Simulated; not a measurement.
# Energy profile

The step: CH₄BF₂N ([CH3][NH][B]([F])[F]) + H₂ → BHF₂ ([F][BH][F]) + CH₅N ([CH3][NH2]) (still joined by a long B–N bond); bonds formed: B1–H7, N2–H6; bonds broken: H6–H7; bonds weakened to dative contacts: B1–N2 (atoms numbered as in the saddle structure below).

```
11
angstrom
B -0.7527 0.9804 0.1802
N 0.5022 0.1762 -0.2206
C 0.4546 -1.2672 -0.3689
F -1.8890 0.2674 0.3056
F -0.8246 2.1985 -0.3954
H 0.4049 0.7152 1.0225
H -0.3068 1.2309 1.5407
H 1.1024 0.6527 -0.8797
H -0.0169 -1.5707 -1.3076
H -0.1331 -1.6913 0.4464
H 1.4588 -1.6921 -0.3233
```

Electronic energies by CCSD(T) at an estimated basis limit (MP2 extrapolated from triple and quadruple zeta, plus CCSD(T) − MP2 in triple zeta), on PBE0-D4/def2-TZVP structures; CH6BF2N, singlet; no counterpoise correction. Computed with an electronic-structure code (basis: def2-TZVPP and def2-QZVPP); correlated methods freeze the cores. Extrapolation: Hartree–Fock as exp(−7.88 √X), correlation as X^−2.97.

Give the profile in kcal/mol, counted from the separated reactants. (To be estimated.)

Computed:
```csv
point,kcal/mol
"separated: CH4BF2N (linked as [CH3][NH][B]([F])[F]; B1, N2, C3, F4, F5, H8, H9, H10, H11; singlet) + H2 (H6, H7; singlet)",0.00
start structure,-0.63
saddle,45.71
end structure,-0.07
"separated: BHF2 (linked as [F][BH][F]; B1, F4, F5, H7; singlet) + CH5N (linked as [CH3][NH2]; N2, C3, H6, H8, H9, H10, H11; singlet)",23.39
```

No T1 diagnostic of these runs exceeds 0.014.

For scale, one of the runs: CCSD(T)/def2-TZVPP, 239 basis functions, launched by `dft run in.yaml --threads 4 --pin off --events-out ev --progress --plain --max-ram 9574MiB`. Time: 2.2 min of wall clock on 4 CPU threads of an Arm Neoverse V1; the host was shared. Peak host memory: 5 GiB.
